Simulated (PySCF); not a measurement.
Several orderings of computed values.

Each SMILES stands for a single optimised conformer of the isolated species (atoms past krypton carry core potentials, spin–orbit coupling is left out). Electronic properties by PySCF.

The conformers computed, where there is a choice (atom-mapped SMILES and torsion angles):
- `[CH3:1][CH2:2][SiH2:3][Si@@H:4]([C:5]#[N:6])[O:7][SiH3:8]`: C1–C2–Si3–Si4 58°, C2–Si3–Si4–C5 39°, Si3–Si4–O7–Si8 -87°
- `[SiH3:1][O:2][c:3]1[cH:4][n:5][cH:6][n:7]1[SiH3:8]`: Si1–O2–C3–C4 -1°
- `[CH3:1][C:2]#[C:3][Si@@H:4]([OH:5])[N:6]([SiH3:7])[SiH3:8]`: C3–Si4–N6–Si7 -6°, H–O5–Si4–C3 53°
- `[O:1]=[CH:2][O:3][CH2:4][C:5]#[N+:6][GaH3-:7]`: O1–C2–O3–C4 0°, C2–O3–C4–C5 180°
- `[CH3:1]/[N:2]=[CH:3]\[SiH2:4][O:5][GeH3:6]`: N2–C3–Si4–O5 -178°, C3–Si4–O5–Ge6 70°

Question: Rank by electronic spatial extent ⟨r²⟩ about the centre of nuclear charge, lowest first (CAM-B3LYP/def2-SVPD at PBE0-D3(BJ)/def2-SVP geometries).
A. `CC#C[Si@@H](O)N([SiH3])[SiH3]`
B. `CC[SiH2][Si@@H](C#N)O[SiH3]`
C. `[SiH3]Oc1cncn1[SiH3]`
D. `O=COCC#[N+][GaH3-]`

Answer: C (1535 bohr²), A (2127 bohr²), B (2222 bohr²), D (2481 bohr²).

Question: By how much do the two ends of that ranking differ?

Answer: By 946 bohr², between `O=COCC#[N+][GaH3-]` and `[SiH3]Oc1cncn1[SiH3]`.

Question: Rank by HOMO energy, lowest first (CAM-B3LYP/def2-SVPD at PBE0-D3(BJ)/def2-SVP geometries).
A. `[Si@@H]([SiH2]CC)(O[SiH3])C#N`
B. `[CH3][Al]([CH3])[O]C(C)(C)C`
C. `[SiH3]Oc1cncn1[SiH3]`
D. `O=COCC#[N+][GaH3-]`

Answer: A (-9.38 eV), D (-8.86 eV), B (-8.74 eV), C (-7.50 eV).

Question: By how much do the two ends of that ranking differ?

Answer: By 1.88 eV, between `[SiH3]Oc1cncn1[SiH3]` and `CC[SiH2][Si@@H](C#N)O[SiH3]`.

Question: Rank by static isotropic polarisability, highest first (CAM-B3LYP/def2-SVPD at PBE0-D3(BJ)/def2-SVP geometries).
A. `[CH3][Al]([CH3])[O]C(C)(C)C`
B. `CC#C[Si@@H](O)N([SiH3])[SiH3]`
C. `O=COCC#[N+][GaH3-]`
D. `CC[SiH2][Si@@H](C#N)O[SiH3]`

Answer: B (123.8 au), D (121.8 au), A (102.5 au), C (85.7 au).

Question: Give the two extremes of that set as polarisability volumes in Å³.

Answer: `O=COCC#[N+][GaH3-]`: 12.69 Å³; `CC#C[Si@@H](O)N([SiH3])[SiH3]`: 18.34 Å³.

Question: Rank by smallest rotational constant, highest first (PBE0-D3(BJ)/def2-SVP).
A. `CC[SiH2][Si@@H](C#N)O[SiH3]`
B. `C[O][Zr]([O]C)([O]C)[O]C`
C. `C/N=C\[SiH2][O][GeH3]`
D. `[Br][In-]([Br])([Br])[Br]`
E. `[SiH3]OC1=CN=CN1[SiH3]`

Answer: B (0.797 GHz), E (0.734 GHz), C (0.598 GHz), A (0.531 GHz), D (0.368 GHz).

Question: Rank by HOMO–LUMO gap, highest first (CAM-B3LYP/def2-SVPD at PBE0-D3(BJ)/def2-SVP geometries).
A. `O=COCC#[N+][GaH3-]`
B. `CC#C[Si@@H](O)N([SiH3])[SiH3]`
C. `[CH3][Al]([CH3])[O]C(C)(C)C`
D. `[SiH3]Oc1cncn1[SiH3]`

Answer: B (9.57 eV), C (9.14 eV), A (8.55 eV), D (8.15 eV).

Question: Give the two extremes of that set in kcal/mol.

Answer: `[SiH3]Oc1cncn1[SiH3]`: 188 kcal/mol; `CC#C[Si@@H](O)N([SiH3])[SiH3]`: 221 kcal/mol.

Question: Rank by lowest triplet excitation (Tamm–Dancoff), lowest first (TDA CAM-B3LYP/def2-SVPD at PBE0-D3(BJ)/def2-SVP geometries).
A. `O=COCC#[N+][GaH3-]`
B. `[CH3][Al]([CH3])[O]C(C)(C)C`
C. `[SiH3]OC1=CN=CN1[SiH3]`
D. `C(C)#C[Si@@H](O)N([SiH3])[SiH3]`

Answer: C (4.28 eV), D (4.88 eV), A (5.33 eV), B (5.76 eV).

Question: Give the two extremes of that set in kJ/mol.

Answer: `[SiH3]Oc1cncn1[SiH3]`: 413 kJ/mol; `[CH3][Al]([CH3])[O]C(C)(C)C`: 556 kJ/mol.

Wall times: TDDFT CAM-B3LYP/def2-SVPD (5 runs, 13 to 23 atoms), 79 s to 16 min each on 1 to 2 threads; PBE0-D3(BJ)/def2-SVP geometry optimisation (5 runs, 5 to 21 atoms), 92 s to 6.8 min each on one thread. They ran on various AMD EPYC, Arm Neoverse and Intel Xeon processors. Each time covers all that its run computed. The hosts were shared with other jobs, which can slow a run.
